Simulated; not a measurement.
Results of a calculation; reference values are marked as such.
Species: Po35+. Configuration: [Kr] 4d10 4f3 (the NIST ground configuration). Level of theory: Dirac Kohn-Sham, exchange-only PBE, spin-unpolarised, spherical densities, finite nucleus; open shells fill j = l - 1/2 first; Fermi nuclear charge, rms radius 5.5628 fm (a radial shooting solver on a logarithmic mesh with Libxc functionals).

Unscreened Slater integrals over Kohn-Sham orbitals (hartree). Large and small components are both included. Empty in this configuration: 4f7/2.

F0(4f5/2,4f5/2): 2.5686
F2(4f5/2,4f5/2): 1.3639
F4(4f5/2,4f5/2): 0.89098
F0(4f5/2,4d5/2): 2.4452
F2(4f5/2,4d5/2): 1.2162
F4(4f5/2,4d5/2): 0.78886
G1(4f5/2,4d5/2): 1.2489
G3(4f5/2,4d5/2): 0.85848
G5(4f5/2,4d5/2): 0.62981
F0(4f5/2,4d3/2): 2.4740
F2(4f5/2,4d3/2): 1.2362
G1(4f5/2,4d3/2): 1.2988
G3(4f5/2,4d3/2): 0.88727
F0(4f5/2,4p3/2): 2.4420
F2(4f5/2,4p3/2): 1.2256
G2(4f5/2,4p3/2): 0.96371
G4(4f5/2,4p3/2): 0.70744
F0(4f5/2,4f7/2): 2.5562
F2(4f5/2,4f7/2): 1.3591
F4(4f5/2,4f7/2): 0.88830
G2(4f5/2,4f7/2): 1.3478
G4(4f5/2,4f7/2): 0.88124
G6(4f5/2,4f7/2): 0.64533
F0(4d5/2,4d5/2): 2.3777
F2(4d5/2,4d5/2): 1.2126
F4(4d5/2,4d5/2): 0.82376
F0(4d5/2,4d3/2): 2.4027
F2(4d5/2,4d3/2): 1.2226
G2(4d5/2,4d3/2): 1.2152
G4(4d5/2,4d3/2): 0.82579
F0(4d5/2,4p3/2): 2.3731
F2(4d5/2,4p3/2): 1.2160
G1(4d5/2,4p3/2): 1.5082
G3(4d5/2,4p3/2): 0.96571
F0(4d5/2,4f7/2): 2.4349
F2(4d5/2,4f7/2): 1.2164
F4(4d5/2,4f7/2): 0.79068
G1(4d5/2,4f7/2): 1.2597
G3(4d5/2,4f7/2): 0.86558
G5(4d5/2,4f7/2): 0.63497
F0(4d3/2,4d3/2): 2.4289
F2(4d3/2,4d3/2): 1.2347
F0(4d3/2,4p3/2): 2.3976
F2(4d3/2,4p3/2): 1.2242
G1(4d3/2,4p3/2): 1.5000
G3(4d3/2,4p3/2): 0.96335
F0(4d3/2,4f7/2): 2.4632
F2(4d3/2,4f7/2): 1.2358
G3(4d3/2,4f7/2): 0.88640
G5(4d3/2,4f7/2): 0.64848
F0(4p3/2,4p3/2): 2.3749
F2(4p3/2,4p3/2): 1.2362
F0(4p3/2,4f7/2): 2.4319
F2(4p3/2,4f7/2): 1.2261
G2(4p3/2,4f7/2): 0.97136
G4(4p3/2,4f7/2): 0.71257
F0(4f7/2,4f7/2): 2.5441
F2(4f7/2,4f7/2): 1.3547
F4(4f7/2,4f7/2): 0.88587
F6(4f7/2,4f7/2): 0.64877

Time and hardware: the run behind this took 0.1 s of wall time on one thread (processor not recorded).
